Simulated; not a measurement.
Reactions of C2H6B2, SMILES `BC=CB`.

Isolated molecules relaxed with PBE0-D4/def2-TZVP; ΔE leaves out vibrations. CCSD(T)/CBS is the MP2 limit (def2-TZVPP, def2-QZVPP) plus CCSD(T) − MP2 in def2-TZVPP, frozen cores. Double bonds are as drawn, so ΔE can hold a change between cis and trans. DFT in def2-TZVPP. B3LYP here is the variant with VWN-RPA as its local correlation; programs differ in this. For Br, Ge outer-core shells are correlated without core-valence functions, which leaves a few kJ/mol of doubt a bond. Scalar relativity is left out up to krypton. Each species was taken in one conformer, which may not be the lowest.

```json
{"reaction": "`B/C=C/B` + `CBCF` → `BC(F)BC` + `BC=C`", "B2PLYP (eV)": "-0.05", "ωB97X-V (eV)": "-0.10", "B3LYP-D4 (eV)": "-0.07", "r2SCAN-D4 (eV)": "-0.12", "CCSD(T)/CBS(def2) (eV)": "-0.06"}
{"reaction": "`B/C=C/B` + `O[SiH3]` → `BO[SiH3]` + `BC=C`", "B2PLYP (eV)": "-1.36", "ωB97X-V (eV)": "-1.34", "B3LYP-D4 (eV)": "-1.36", "r2SCAN-D4 (eV)": "-1.32", "CCSD(T)/CBS(def2) (eV)": "-1.32"}
{"reaction": "`B/C=C/B` + `[SiH3]Br` → `B[SiH2]Br` + `BC=C`", "B2PLYP (eV)": "0.37", "ωB97X-V (eV)": "0.31", "B3LYP-D4 (eV)": "0.35", "r2SCAN-D4 (eV)": "0.33", "CCSD(T)/CBS(def2) (eV)": "0.33"}
{"reaction": "`B/C=C/B` + `C=C[NH][GeH3]` → `B[N]([GeH3])C=C` + `BC=C`", "B2PLYP (eV)": "-1.38", "ωB97X-V (eV)": "-1.37", "B3LYP-D4 (eV)": "-1.38", "r2SCAN-D4 (eV)": "-1.37", "CCSD(T)/CBS(def2) (eV)": "-1.44"}
```

Largest T1 diagnostic: 0.013, for `B[N]([GeH3])C=C`.

Wall times of runs on species here (5 to 13 atoms): PBE0-D4/def2-TZVPP single point (10 runs), 0.9 to 9 s each on 2 to 4 threads, plus one NVIDIA H100 GPU for one of the runs; CCSD(T)/def2-QZVPP single point, 89 s on 4 threads. They ran on various AMD EPYC, Arm Neoverse and Intel Xeon processors (where recorded). Some hosts and some GPUs were shared with other jobs. The program was a development build.
